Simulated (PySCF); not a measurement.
# Electron correlation in Po²⁺ (polonium, charge +2)

[Xe] 4f14 5d10 6s1 6p3, high-spin 5S determinant (an excited configuration). Computed with PySCF 2.14 in x2c-TZVPPall with one added diffuse shell each of s, p, d, f type (12s8p7d4f, 99 functions), with the spin-free X2C one-electron Hamiltonian (Gaussian nucleus). Frozen: [Kr] 4d10 4f14; 22 electrons correlated.

MP2 pair energies summed by pair of shells (mhartree):

```json
{"pair": "5d-5d", "energy": "-230.76", "share (%)": "51.4"}
{"pair": "5d-6p", "energy": "-69.14", "share (%)": "15.4"}
{"pair": "5p-5d", "energy": "-61.81", "share (%)": "13.8"}
{"pair": "5d-6s", "energy": "-19.34", "share (%)": "4.3"}
{"pair": "5p-5p", "energy": "-18.86", "share (%)": "4.2"}
{"pair": "5s-5d", "energy": "-15.03", "share (%)": "3.3"}
{"pair": "6p-6p", "energy": "-11.14", "share (%)": "2.5"}
{"pair": "5s-5p", "energy": "-7.57", "share (%)": "1.7"}
{"pair": "5p-6p", "energy": "-6.09", "share (%)": "1.4"}
{"pair": "5p-6s", "energy": "-3.85", "share (%)": "0.9"}
{"pair": "6s-6p", "energy": "-2.67", "share (%)": "0.6"}
{"pair": "5s-5s", "energy": "-1.77", "share (%)": "0.4"}
{"pair": "5s-6p", "energy": "-0.63", "share (%)": "0.1"}
{"pair": "5s-6s", "energy": "-0.44", "share (%)": "0.1"}
```

Total MP2 correlation energy: -449.08 mhartree.

Same-spin part -177.55 and opposite-spin part -271.54 mhartree; SCS-MP2 scales them by 1/3 and 6/5 to -385.03 mhartree.

This basis was not built for core-valence correlation, so the inner-shell part is incomplete.

Spin-orbit coupling is strong in this species, so the high-spin LS determinant is a model state.
